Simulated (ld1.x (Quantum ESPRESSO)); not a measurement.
## Transferability test, TM potential for Po

```
Element                 : polonium (Po)
Generator               : ld1.x (Quantum ESPRESSO) 7.5
Type                    : norm-conserving Troullier–Martins (Kleinman–Bylander form)
Functional              : PW91
Relativity              : scalar-relativistic
Frozen core             : [Xe] 4f14 5d10
Valence charge          : 6
Reference configuration : 6s2 6p2.5 (charge +1.5)
Partial waves           : 6s (bound): rc 1.60 bohr; 6p (bound): rc 1.65 bohr; 6d channel at 0.1 Ry: rc 1.30 bohr
Local potential         : all-electron potential smoothed inside 1.55 bohr (lloc = -1)
Core correction         : none
```

Energies are relative to the spin-unpolarised reference configuration 6s2 6p2.5; without spin polarisation the order of configurations can differ from experiment.

```csv
valence configuration,charge,ΔE all-electron (eV),error AE − PS (meV)
6s2 6p4,0,-16.779,-50
6s2 6p3,+1,-7.510,-2.1
6s2 6p2,+2,9.561,-8.3
6s1 6p5,0,-5.298,+113
6s2 6p1,+3,35.159,-16
6s2 6p4.3,-0.3,-18.179,-73
6s2 6p0,+4,69.860,+142
```

ld1.x printed “convergence not achieved” for 7 of the counted tests; their residual had stalled under 1e-8, short of the target of 1e-14.

Note: ghost states, extra bound levels that the all-electron valence spectrum of the same l lacks: s at -114.3 eV, d at -46.9 eV, p at -26.0 eV. A true bound ghost makes a file unfit for plane-wave use.

The run behind this needed 3.5 s (wall time) on one thread (processor not recorded).
